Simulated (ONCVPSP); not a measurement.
## Varying the ONCV potential for Rn (Z = 86)

Base potential:

ONCVPSP 4.0.1 input, shortened (lines: element, Z, core and valence counts, functional; n l f; lmax; l rc ep ncon nbas qcut; lloc lpopt rc5 dvloc0; l nproj debl; icmod fcfact rcfact), PBE, scalar-relativistic:

```
  Rn 86.00   10    5        4      upf
    1    0    2.00
    2    0    2.00
    2    1    6.00
    3    0    2.00
    3    1    6.00
    3    2   10.00
    4    0    2.00
    4    1    6.00
    4    2   10.00
    4    3   14.00
    5    0    2.00
    5    1    6.00
    5    2   10.00
    6    0    2.00
    6    1    6.00
    2
    0    1.30    0.00    4    7    9.60
    1    1.40    0.00    3    6   11.50
    2    1.05    0.00    3    6   10.30
    2    5    1.05    0.00
    0    2    2.70
    1    2    3.90
    2    0    2.00
    0    0.00    0.00
```

Cutoffs, loose and tight: the cutoffs (Ha) at which the residual kinetic energy of the hardest occupied pseudo-wave falls to 1 and 0.1 mHa per electron. They do not see the model core or the augmentation charge, which bear on the density cutoff. Test errors are all-electron minus pseudo excitation energies from the reference, over the configurations 5s2 5p6 5d10 6s2 6p5; 5s2 5p6 5d10 6s2 6p4; 5s2 5p6 5d10 6s2 6p3; 5s2 5p5 5d10 6s2 6p6. A dash means not determined; rows that change the core or the reference have their own tests.

A true bound ghost makes a file unfit for plane-wave use even where its test errors are small: the radial tests pick states by their node count and pass the ghost by.

```tsv
change	outcome	cutoff, loose	cutoff, tight	bound ghosts	GHOST(+) flags above zero	largest test error (meV)
base	generated	39 Ha	55 Ha	none	p	-238
d: qcut 10.1	generated	39 Ha	60 Ha	none	p	-237
core correction Teter function, fcfact 3.25, rcfact 1.1	generated	39 Ha	55 Ha	none	p	-242
d: nproj 1; local potential polynomial inside 0.80 bohr (lpopt 5, dvloc0 0 Ha)	generated	39 Ha	55 Ha	s	none	-219
s: qcut 12.3; p: qcut 14.8; d: qcut 13.2	generated	56 Ha	69 Ha	none	none	-221
all radii scaled by about 1.18 (s 1.54, p 1.66, d 1.24 bohr)	generated	32 Ha	38 Ha	none	none	-302
reference 5s2 5p6 5d10 6s2 6p5.5	generated	39 Ha	55 Ha	none	p	-441
p: rc 1.56	generated	38 Ha	55 Ha	none	none	-291
functional revPBE	generated	39 Ha	55 Ha	none	p	-239
```

Timing: 9 timed runs behind this needed 3.5 to 3.8 s of wall time each (median 3.6 s), on one thread (processor not recorded).
